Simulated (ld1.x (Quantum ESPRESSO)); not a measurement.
**Building the PAW potential for Sm (LDA (PZ), scalar-relativistic).**

* Element: Sm (Z = 62)
* Generator: ld1.x (Quantum ESPRESSO) 7.5
* Type: PAW
* Functional: LDA (PZ)
* Relativity: scalar-relativistic
* Frozen core: [Kr] 4d10
* Valence charge: 16
* Reference configuration: 4f6 5s2 5p6 5d1 6s1 6p0
* Partial waves: 5s (bound): rcut 2.10, rcutus 2.75 bohr; 6s (bound): rcut 2.10, rcutus 2.75 bohr; 5p (bound): rcut 2.25, rcutus 2.50 bohr; 6p (bound, empty): rcut 2.25, rcutus 2.50 bohr; 5d (bound): rcut 2.60, rcutus 2.95 bohr; 5d channel at 3.75 Ry: rcut 2.60, rcutus 2.95 bohr; 4f (bound): rcut 0.95, rcutus 1.20 bohr; 4f channel at 4.55 Ry: rcut 0.95, rcutus 1.20 bohr
* Local potential: all-electron potential smoothed inside 1.45 bohr (lloc = -1)
* Core correction: Bessel-smoothed model core, default radius (core density twice the valence density)
* Augmentation charge: PSQ, inside the norm-conserving radii

All-electron outer shells of the reference configuration (LDA (PZ), scalar-relativistic, ld1.x):

```tsv
shell	level (eV)	outermost node (bohr)	outermost maximum (bohr)
4p	-245.93	0.30	0.56
4d	-127.66	0.28	0.59
5s	-42.27	0.69	1.27
5p	-22.26	0.74	1.43
6s	-3.38	1.70	3.66
4f	-1.64	–	0.61
5d	-1.27	0.84	2.28
6p	-1.12	2.07	5.20
```

Q: Does the generator finish with these settings?

A: Yes, a potential is produced and its reference levels are reproduced.

Q: Is the overlap operator S = 1 + Σ q|β⟩⟨β| positive definite (Bessel basis up to 400 Ry)?

A: No: its lowest eigenvalue is -0.160, in the p channel, so the generalised eigenproblem breaks down once the basis is large enough.

Q: Tests: 4f6 5s2 5p6 5d0 6s2 6p0; 4f6 5s2 5p6 5d0 6s1 6p0; 4f6 5s2 5p6 5d0 6s0 6p0; 4f5 5s2 5p6 5d0 6s0 6p0; 4f6 5s2 5p6 5d0.5 6s1.5 6p0; 4f5 5s2 5p6 5d1 6s1 6p0; 4f6 5s2 5p6 5d1 6s0 6p0. Which has the largest error in its energy relative to the reference configuration, and how large is it?

A: 4f6 5s2 5p6 5d0 6s1 6p0, with -22 meV (all-electron minus pseudo) on +4.14 eV.

The ghost test of this file was not conclusive. Its overlap operator is not positive definite in a basis up to 400 Ry (lowest eigenvalue s -0.09, p -0.16), so the file is unfit for use: the generalised eigenproblem breaks down once the basis is large enough, and its test numbers describe a broken file.

Run time: the run behind this took 6.3 s of wall time on one thread (processor not recorded).
